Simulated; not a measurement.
C₈H₂₂N₂NiS₂⁺, that is Ni(tmeda)(SMe)2 with one electron fewer. Total charge 1; doublet. Geometry PBE-D4/def2-SVP; atoms count from 1.

Cartesian coordinates in Å:
```
Ni 0.4405 -0.2653 0.0299
N -1.1904 0.0471 1.2398
C -1.8960 -1.2460 1.0588
C -1.0007 0.3110 2.6836
C -1.9337 1.1787 0.6253
C -1.8705 1.1101 -0.8874
N -0.4676 0.9519 -1.3537
C 0.3251 2.1923 -1.1650
C -0.4658 0.5746 -2.7847
H -2.9016 -1.2173 1.5354
H -1.3001 -2.0504 1.5281
H -2.0168 -1.4821 -0.0151
H -1.9866 0.4277 3.1836
H -0.4041 1.2309 2.8217
H -0.4577 -0.5290 3.1539
H -1.4758 2.1162 0.9984
H -2.9935 1.1832 0.9672
H -2.3317 2.0199 -1.3342
H -2.4452 0.2429 -1.2686
H -0.1184 3.0358 -1.7402
H 1.3568 2.0184 -1.5224
H 0.3687 2.4734 -0.0960
H -0.9748 1.3579 -3.3871
H 0.5730 0.4638 -3.1456
H -0.9850 -0.3917 -2.9187
S 1.4737 -1.3945 -1.4339
C 1.9274 -2.9957 -0.6949
H 2.5793 -2.8626 0.1919
H 2.4683 -3.5673 -1.4751
H 1.0245 -3.5598 -0.3927
S 1.7678 -0.5600 1.6538
C 3.4630 -0.2514 1.0648
H 3.7377 -0.9412 0.2413
H 4.1374 -0.4125 1.9292
H 3.5726 0.7908 0.7087
```

Single mean-field runs in def2-TZVP are fitted with def2-universal-jkfit. The relaxed charge 1 doublet is spin-contaminated (final ⟨S²⟩ up to 0.90, 0.75 for a pure state).

(1) Estimate the Mulliken populations of the heavy atoms from the PBE0/def2-TZVP orbitals of the program.

(2) Where does the spin sit?

(3) And the Mayer bond orders between heavy atoms (over 0.3)?

Results:

(1) 
```csv
atom,charge (e),spin (α − β),d electrons
Ni1,0.10,0.85,8.65
N2,-0.02,0.03,–
C3,-0.31,0.00,–
C4,-0.32,0.00,–
C5,-0.26,0.00,–
C6,-0.26,0.00,–
N7,-0.02,0.03,–
C8,-0.31,0.00,–
C9,-0.32,0.00,–
S26,-0.13,0.05,–
C27,-0.37,0.00,–
S31,-0.13,0.05,–
C32,-0.37,0.00,–
```
Mulliken values depend strongly on the basis.

(2) Summed by element: Ni 0.85, N 0.05, C -0.01, H 0.01, S 0.10, of 1 unpaired in all. Largest on single atoms: Ni1 0.85, S26 0.05, S31 0.05.

(3) Ni1–N2 0.52 (2.05 Å); Ni1–N7 0.52 (2.05 Å); Ni1–S26 1.14 (2.12 Å); Ni1–S31 1.14 (2.12 Å); N2–C3 0.88 (1.48 Å); N2–C4 0.95 (1.48 Å); N2–C5 0.96 (1.49 Å); C5–C6 0.99 (1.52 Å); C6–N7 0.96 (1.49 Å); N7–C8 0.88 (1.48 Å); N7–C9 0.95 (1.48 Å); S26–C27 1.02 (1.82 Å); S31–C32 1.02 (1.82 Å).
